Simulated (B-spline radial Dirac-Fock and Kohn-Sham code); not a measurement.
**Ionisation of each subshell: U¹²⁺**

System: the U¹²⁺ ion in the configuration [Xe] 4f14 5d10 6s2; nuclear rms radius 5.8571 fm (A = 238).

These are calculated numbers from a B-spline atomic structure program; the model is relaxed Dirac-Fock hole states (ΔSCF) with Breit and QED corrections and a finite nucleus. Electron correlation is not included. Energies are counted from the vacuum level.

All terms are in eV, carry their sign (relaxation lowers the binding energy) and add up to the binding energy; ⟨r⟩ is the mean radius of the orbital in the initial state.

```csv
subshell,−ε (Koopmans),relaxation,Gaunt,retardation,QED,binding energy,⟨r⟩ (bohr)
K,116626.5,-98.57,-531.00,51.27,-256.09,115792.1,0.014
L1,22121.8,-56.70,-64.48,5.00,-42.33,21963.3,0.057
L2,21311.9,-62.53,-108.91,10.44,-3.28,21147.6,0.046
L3,17480.4,-56.46,-69.08,16.44,-5.49,17365.8,0.056
M1,5807.5,-29.63,-12.73,0.98,-9.95,5756.1,0.147
M2,5439.8,-31.23,-21.55,1.69,-1.05,5387.7,0.138
M3,4547.9,-27.92,-13.20,3.32,-1.46,4508.6,0.157
M4,3968.3,-31.59,-9.61,0.94,0.71,?,0.135
M5,3788.7,-30.50,-6.73,1.02,0.26,3752.8,0.141
N1,1662.0,-11.05,-2.92,0.23,-2.63,1645.7,0.320
N2,1495.1,-11.21,-5.04,0.38,-0.21,1479.0,0.318
N3,1259.3,-9.55,-2.78,0.80,-0.32,1247.5,0.353
N4,992.6,-9.81,-1.58,0.13,0.22,981.6,0.350
N5,948.9,-9.32,-0.89,0.16,0.11,939.0,0.361
N6,597.1,-10.11,0.08,-0.09,0.20,587.2,0.351
N7,585.9,-9.85,0.39,-0.08,0.16,576.5,0.356
O1,522.1,-2.37,-0.66,0.05,-0.64,518.4,0.668
O2,454.0,-2.25,-1.10,0.08,-0.02,450.7,0.694
O3,397.3,-1.75,-0.57,0.18,-0.05,395.1,0.764
O4,293.0,-1.48,-0.22,0.02,0.07,291.4,0.838
O5,284.2,-1.34,-0.09,0.02,0.04,282.8,0.862
P1,210.0,-0.30,-0.19,0.01,-0.18,209.4,1.316
```

Task: Which binding energy belongs in the row of M4?

Result: 3928.8 eV, the sum of the terms in that row (to rounding).

For the deepest level, K (1s), the Breit terms make up -0.414 % of the binding energy, QED -0.221 % and orbital relaxation -0.085 %.

Spin-orbit splittings: 2p 3781.8 eV, 3p 879.1 eV, 3d 176.0 eV, 4p 231.5 eV, 4d 42.60 eV, 4f 10.70 eV, 5p 55.58 eV, 5d 8.59 eV.

Going to the tabulated ground configuration of the next ion removes an electron from P1 (6s), computed at 209.4 eV. NIST lists 210 ± 3 eV as the ionisation energy of this species (theoretical), +0.65 eV from the computed value, within the stated uncertainty.
